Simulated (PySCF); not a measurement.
PySCF was given this input:
```python
from pyscf import gto, scf, dft

mol = gto.M(
    atom='''
F     1.904600   -0.277000   -1.236200
Si    1.115600   -0.064700    0.119500
F     1.778100    1.223300    0.758000
F     1.603800   -1.252800    1.044400
Si   -1.115600    0.064700   -0.119500
F    -1.603800    1.252800   -1.044400
F    -1.778100   -1.223300   -0.758000
F    -1.904600    0.277000    1.236200
''',
    basis='6-31g**',
    charge=0,
    spin=2,
    verbose=4,
)

mf = dft.UKS(mol)
mf.xc = 'pbe'
mf.kernel()
```

Problem. Predict the total energy from PBE/6-31G** in PySCF.

Solution. -1177.2458 Eh

Problem. What dipole moment does PBE/6-31G** give?

Solution. 0.00 D

Problem. Estimate the nuclear repulsion energy that PBE/6-31G** returns for this input.

Solution. 620.5729 Eh

Problem. Give the Mulliken (on the basis functions themselves) charges in atom order at the level PBE/6-31G**.

Solution. F1 -0.27, Si2 0.79, F3 -0.25, F4 -0.27, Si5 0.79, F6 -0.27, F7 -0.25, F8 -0.27

These values belong to a triplet (`spin=2`) of hexafluorodisilane, an excited state: the molecule's ground state is a closed-shell singlet. The SCF solution isn't shown to be the lowest triplet either.
